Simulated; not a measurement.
Starting geometry of a relaxation: Mg2F4, start arrangement: direct bond, ends eclipsed.

```xyz
6

Mg     0.0000     0.0000    -1.4100
Mg     0.0000     0.0000     1.4100
F      1.7147     0.0000    -2.4000
F     -1.7147     0.0000    -2.4000
F      1.7147     0.0000     2.4000
F     -1.7147     0.0000     2.4000
```
Charge 0, spin multiplicity 1.

Problem. Describe the outcome of relaxing it with B3LYP (VWN5)-D3(BJ)/def2-TZVP, restricted as run.

Solution. After 18 energy evaluations the energy has fallen by 4.39 eV and it ends as separated F2Mg + F2Mg (closest contact F3···F5 9.3 Å), SMILES [F][Mg][F].[F][Mg][F]. Against the start: No longer counted as bonds: Mg1–Mg2 (2.82 → 9.29 Å). The end point (D2h): no bound minimum reached, the pieces drift apart (imaginary modes left, in cm⁻¹: 12i; the symmetry of the start may hold them in an orientation that does not bind).

Final geometry:
```xyz
6

Mg     0.0000     0.0000    -4.6457
Mg     0.0000     0.0000     4.6457
F      1.7513     0.0000    -4.6354
F     -1.7513     0.0000    -4.6354
F      1.7513     0.0000     4.6354
F     -1.7513     0.0000     4.6354
```

Another start of this set ends 2.59 eV lower at this level (planar, 6 bonds (2 F with 1 neighbour, 2 F with 2 neighbours, 2 Mg with 3 neighbours); D2h). Distances between the pieces and their soft modes are only loosely converged. Bonds are judged by distance (1.2 times the sum of covalent radii, 1.32 for bridging hydrogen, 1.5 where pieces are held stiffly; atoms across a flat four-ring of two O, N, S or halogen bridges, and doubly bridged s-block atoms, are not joined).
